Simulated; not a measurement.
Species: Ac3+. Configuration: [Rn].

Method: scalar-relativistic Kohn-Sham, BLYP, spin-unpolarised, spherical densities, point nucleus; computed with a radial shooting solver on a logarithmic mesh with Libxc functionals.

Energy parts (eV):
part                       energy
total                  -699436.57
kinetic                 812772.65
electron-nucleus      -1760358.47
Hartree                 260268.87
exchange-correlation    -12119.61

Orbitals (lengths in bohr, moments of r in powers of bohr; <r^-3> diverges for s and p1/2; r(max) is where P^2 peaks):
orbital,occ.,eigenvalue (eV),<r>,<r^-3>,r(max)
1s,2,-107155.8,0.01431,-,0.008602
2s,2,-19799.61,0.06016,-,0.05075
2p,6,-16622.02,0.05562,41350,0.04302
3s,2,-4953.542,0.1552,-,0.1434
3p,6,-4064.173,0.1588,9900,0.1455
3d,10,-3255.227,0.1442,1131,0.1187
4s,2,-1246.941,0.3376,-,0.3202
4p,6,-956.2126,0.3625,2554,0.3409
4d,10,-650.9531,0.3774,263.8,0.3445
4f,14,-322.5107,0.3787,57.69,0.3019
5s,2,-284.5378,0.7136,-,0.6735
5p,6,-196.7910,0.8044,572.8,0.7483
5d,10,-101.7482,0.9602,46.63,0.8567
6s,2,-61.9870,1.587,-,1.458
6p,6,-41.0231,1.927,93.70,1.735
5f,0,-20.7483,1.708,3.545,1.241
7s,0,-20.6302,3.488,-,3.287

The highest occupied level is 6p at -41.023 eV. The density falls to 0.001 e/bohr^3 at r = 3.70 bohr. For comparison, the ionisation energy in NIST's Atomic Spectra Database is 45 eV (semi-empirical). In exact Kohn-Sham theory the highest level is minus the ionisation energy, but local and semilocal functionals leave it too shallow, through self-interaction and a potential that decays too fast; potentials with the right tail come closer.

Beside tabulated values, note that scalar-relativistic runs lack spin-orbit coupling.

Run time: the run behind this took 0.1 s of wall time on one thread (processor not recorded).
